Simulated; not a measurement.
Computed with an electronic-structure code on PBE0-D4/def2-TZVP structures; ΔE is electronic, products minus reactants. CCSD(T)/CBS adds triple-zeta CCSD(T) − MP2 to the extrapolated MP2 energy (def2 sets, frozen cores). This one scheme is used for every species. DFT in def2-TZVPP. B3LYP here is the variant with VWN-RPA as its local correlation; programs differ in this. def2 core potentials past Kr. For Sn outer-core shells are correlated without core-valence functions, which leaves a few kJ/mol of doubt a bond. One conformer a species, not always the lowest.

Consider the ligand exchange at the Sn–C bond: `[SnH3][CH2]C1=CC1` + `C#CN` → `C#C[NH][SnH3]` + `CC1=CC1`.

```tsv
species	B3LYP energy (Eh)
`[SnH3][CH2]C1=CC1`	-371.55789
`C#CN`	-132.74699
`C#C[NH][SnH3]`	-348.30572
`CC1=CC1`	-156.00850
```

Q: Work out ΔE.

A: ΔE = (-348.30572) + (-156.00850) − (-371.55789) − (-132.74699) = -0.00934 Eh = -24.5 kJ/mol. CCSD(T)/CBS gives -19.2 kJ/mol.

Largest T1 diagnostic among the species: 0.014.

In def2-TZVPP, CCSD(T) changes the Hartree–Fock value by +14.9 kJ/mol (the triples alone add +1.4 kJ/mol) and MP2 changes it by +16.7 kJ/mol. The D4 term adds +3.3 kJ/mol with B3LYP and +2.0 kJ/mol with PBE0; it sums over pairs of atoms, weighted by their polarisabilities, and B3LYP, whose exchange is more repulsive, gets the larger term.

Wall-clock times of runs on species here (6 to 13 atoms): PBE0-D4/def2-TZVPP single point (4 runs), 0.6 to 3.7 s each on 2 to 4 threads, plus one NVIDIA H100 GPU for one of the runs; PBE0-D4/def2-TZVP vibrational analysis (3 runs), 15 s to 2.9 min each on 2 to 4 threads. They ran on various AMD EPYC and Arm Neoverse processors (where recorded). Some hosts and some GPUs were shared with other jobs. The program was a development build.
